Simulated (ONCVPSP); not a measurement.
**Pseudopotential generation for V (Z = 23): ONCV, PW91, fully relativistic.**

ONCVPSP 4.0.1 input, shortened (lines: element, Z, core and valence counts, functional; n l f; lmax; l rc ep ncon nbas qcut; lloc lpopt rc5 dvloc0; l nproj debl; icmod fcfact rcfact), PW91, fully relativistic:

```
  V 23.00    5    3  -109134      upf
    1    0    2.00
    2    0    2.00
    2    1    6.00
    3    0    2.00
    3    1    6.00
    3    2    3.00
    4    0    1.75
    4    1    0.25
    3
    0    2.10    0.00    4    8    2.70
    1    4.00    0.00    3    7    2.20
    2    1.95    0.00    3    7    6.60
    3    4.40    0.38    3    7    2.80
    4    5    1.75    2.00
    0    1    1.30
    1    2    1.30
    2    1    4.00
    3    1    3.90
    3    3.00    1.15
```

Open shells are filled in proportion to 2j + 1.

All-electron outer shells of the reference configuration (PW91, scalar-relativistic, ld1.x):

```csv
shell,level (eV),outermost node (bohr),outermost maximum (bohr)
3s,-70.62,0.38,0.82
3p,-44.46,0.35,0.84
3d,-5.59,–,0.90
4s,-4.98,1.17,2.76
4p,-1.66,1.30,3.63
```

Question: Is a potential produced?

Answer: No. ONCVPSP 4.0.1 stopped with "optimize: ERROR ps0norm > uunorm, code will stop": the continuity conditions at rc already need more norm inside rc than the all-electron wave has, so norm conservation cannot be met. It happened in the s channel.

Cost: the ONCVPSP run behind this lasted 0.48 s of wall time on one thread (processor not recorded).
